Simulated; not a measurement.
Values are calculated unless marked as measured or tabulated.
Problem. Po II, configuration [Xe] 4f12 5d10 6s2 6p5 (not the ground configuration). Code: a radial shooting solver on a logarithmic mesh with Libxc functionals. Model: Dirac Kohn-Sham, PBEsol, spin-unpolarised, spherical densities, point nucleus; open shells fill j = l - 1/2 first.

Spin-orbit splittings of the eigenvalues, e(l+1/2) - e(l-1/2), with zeta = 2 splitting/(2l+1) and mean radii in bohr:

shell  occ.  splitting (eV)  zeta (eV)  <r> j=l-1/2  <r> j=l+1/2
2p        6            2455       1637      0.05293      0.06210
3p        6           551.6      367.7       0.1587       0.1754
3d       10           116.4      46.55       0.1521       0.1572
4p        6           139.2      92.77       0.3683       0.4024
4d       10           26.22      10.49       0.4035       0.4141
4f       12               ?          ?       0.4142       0.4197
5p        6           29.76      19.84       0.8323       0.9129
5d       10           4.131      1.653        1.072        1.105
6p        5           3.655      2.437        2.191        2.462

Estimate the 4f splitting.

Solution. 6.306 eV (zeta = 1.802 eV).

Time and hardware: the run behind this took 0.2 s of wall time on one thread (processor not recorded).
